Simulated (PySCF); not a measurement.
Q: What does the PBE0-D3(BJ)/def2-SVP structure of `C[P@]1(=O)CC[Si@@H](F)CC1` look like in three dimensions?

A: 
```
atom  x, y, z in Å
C1     3.106   -0.096    0.082
P2     1.446    0.151   -0.605
O3     1.380    0.216   -2.103
C4     0.789    1.664    0.192
C5    -0.639    1.943   -0.299
Si6   -1.803    0.552    0.177
F7    -3.255    0.768   -0.532
C8    -1.037   -1.059   -0.399
C9     0.413   -1.192    0.091
H10    3.505   -1.048   -0.297
H11    3.100   -0.111    1.182
H12    3.757    0.716   -0.274
H13    0.839    1.551    1.290
H14    1.471    2.487   -0.078
H15   -0.627    2.008   -1.400
H16   -1.004    2.911    0.081
H17   -2.037    0.534    1.654
H18   -1.038   -1.055   -1.502
H19   -1.642   -1.921   -0.076
H20    0.860   -2.143   -0.244
H21    0.484   -1.174    1.193
```

Orientation and origin are arbitrary. Atoms count from 1 in this order. The 6-membered ring P2–C4–C5–Si6–C8–C9 has internal angles of 103.8° to 111.3°; it is puckered, 0.29 Å rms from its mean plane, widest ring torsion 67°. Si6 (fluorine-bound silicon) is tetrahedral (angles from 107.0° to 110.9°). P2 (phosphoryl phosphorus) is distorted tetrahedral (angles from 103.8° to 115.1°). Of the pairs four or more bonds apart, O3···H15 is among the closest relative to their van der Waals radii: 2.78 Å, 102 % of the sum of Bondi's values.

Bonds between heavy atoms (Å): C1–P2 1.813, P2=O3 1.500, P2–C4 1.832, C4–C5 1.536, C5–Si6 1.875, Si6–F7 1.630, Si6–C8 1.875, C8–C9 1.536, P2–C9 1.832.

Method: PBE0-D3(BJ)/def2-SVP geometry optimisation, gas phase in PySCF 2.14.0.

Point group: Cs (tolerance 0.08 Å). PBE0-D3(BJ)/def2-SVP frequencies: not computed here. The numbers are those of one conformer (C1–P2–C4–C5 -179°, P2–C4–C5–Si6 63°, C4–C5–Si6–F7 -172°, C5–Si6–C8–C9 52°).

Time: 1.8 min wall; peak memory 0.88 GiB. Hardware: Arm Neoverse V2, one thread, no GPU, on a shared host. This is the geometry optimisation.
